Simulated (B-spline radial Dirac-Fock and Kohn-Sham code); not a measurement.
**Ra: eigenvalues, ΔSCF and the reference**

System: neutral radium, configuration [Rn] 7s1 7p1 (an excited configuration).

The density-functional columns are spherical, spin-unpolarised Dirac-Kohn-Sham results without Breit or QED terms: −ε is minus the orbital energy of the initial state and ΔSCF the difference of two total energies. The reference in the last column comes from relaxed Dirac-Fock hole states (ΔSCF) with Breit and QED corrections and a finite nucleus. All numbers are from a radial atomic solver, in eV; a selection of levels is shown. For the 1s level of heavy atoms much of the gap between ΔSCF and the reference is the Breit and QED part, -629.9 eV here; for other levels the error of the functional can be larger.

```csv
level,LDA −ε,LDA ΔSCF,Dirac-Fock
K (1s),103823.4,104539.5,103917.9
L1 (2s),19065.3,19201.5,19247.6
L2 (2p1/2),18376.8,18554.6,18492.9
L3 (2p3/2),15305.0,15446.6,15453.5
M1 (3s),4729.0,4770.2,4838.4
M2 (3p1/2),4412.4,4457.0,4499.1
M3 (3p3/2),3713.3,3752.1,3800.7
M4 (3d3/2),3196.2,3243.1,3259.4
M5 (3d5/2),3051.0,3096.0,3116.7
N1 (4s),1159.9,1178.6,1224.4
N2 (4p1/2),1018.7,1037.4,1073.3
N3 (4p3/2),840.5,857.6,894.0
N4 (4d3/2),611.1,628.3,650.4
N5 (4d5/2),578.0,594.8,617.1
N6 (4f5/2),277.5,294.5,296.0
N7 (4f7/2),269.3,286.1,288.1
O1 (5s),242.5,252.1,266.3
O2 (5p1/2),189.7,198.9,208.1
O3 (5p3/2),150.4,158.8,169.1
O4 (5d3/2),73.56,81.12,81.43
O5 (5d5/2),67.98,75.35,75.85
P2 (6p1/2),22.24,26.71,25.92
P3 (6p3/2),16.50,20.55,19.89
Q1 (7s),4.17,6.35,5.52
"Q2,3 (7p)",1.69,3.24,2.80
```

Values without a named source are computed, but for edge energies of neutral atoms, which are taken from tables.
